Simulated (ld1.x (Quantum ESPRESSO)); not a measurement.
## Pseudopotential generation for Te: ultrasoft, PBE, scalar-relativistic.

The input file (ld1.x (Quantum ESPRESSO) 7.5):

```
&input
   title='Te', zed=52., rel=1, dft='PBE', iswitch=3,
   config='[Kr] 4d10 5s2 5p4',
   nld=2, rlderiv=1.80, eminld=-3.0, emaxld=5.0, deld=0.02
 /
 &inputp
   pseudotype=3, tm=.true., lloc=-1, rcloc=1.30,
   nlcc=.true.,
   file_pseudopw='Te.UPF', file_wfcaegen='ae.wfc', file_wfcncgen='nc.wfc', file_beta='beta', file_chi='chi', file_wfcusgen='us.wfc'
 /
4
5S  1  0   2.00   0.00  1.45  1.55  0.0
5S  1  0   0.00  -0.55  1.45  1.55  0.0
5P  2  1   4.00   0.00  1.50  1.65  0.0
5P  2  1   0.00   1.30  1.50  1.65  0.0
 &test
   configts(1)='5s2 5p4'
 /
```

Command:

```bash
ld1.x < Te.in > Te.out
```

The program printed (shortened: banner, matrices, multipoles, cross overlaps and the repeated all-electron block are left out):

```
[... start of the log left out ...]

      Wfc   5S  rcut= 1.453  Using Troullier-Martins method
      Wfc-us  5S rcutus= 1.566  Estimated cut-off energy=    16.87 Ry

      Wfc   5S  rcut= 1.453  Using Troullier-Martins method
      Wfc-us  5S rcutus= 1.566  Estimated cut-off energy=    17.47 Ry

      Wfc   5P  rcut= 1.490  Using Troullier-Martins method
      Wfc-us  5P rcutus= 1.647  Estimated cut-off energy=    25.54 Ry

      Wfc   5P  rcut= 1.490  Using Troullier-Martins method
      Wfc-us  5P rcutus= 1.647  Estimated cut-off energy=    27.46 Ry

       Warning: n=1, l=0 expected 0 nodes, found 1
       Setting wfc to zero for this iteration
       (This warning will only be printed once per wavefunction)

       Zero norm: self consistency problem; state:  1 (l=  0, j=0.0)

       Warning: n=2, l=1 expected 0 nodes, found 1
       Setting wfc to zero for this iteration
       (This warning will only be printed once per wavefunction)

       Zero norm: self consistency problem; state:  2 (l=  1, j=0.0)

     ------------------- End of pseudopotential generation -------------------

     Computing logarithmic derivative in   1.80855
       Zero norm: self consistency problem; state:  1 (l=  0, j=0.0)

 %%%%%%%%%%%%%%%%%%%%%%%%%%%%%%%%%%%%%%%%%%%%%%%%%%%%%%%%%%%%%%%%%%%%%%%%%%%%%%
     Error in routine chargeps (1):
     negative rho
 %%%%%%%%%%%%%%%%%%%%%%%%%%%%%%%%%%%%%%%%%%%%%%%%%%%%%%%%%%%%%%%%%%%%%%%%%%%%%%

     stopping ...
```

The run stopped because the pseudo-density turned negative during the self-consistent test, most likely because a state had been found with a wrong node count and its wave set to zero before.

The run took about 0.4 s on one core of a shared server CPU.
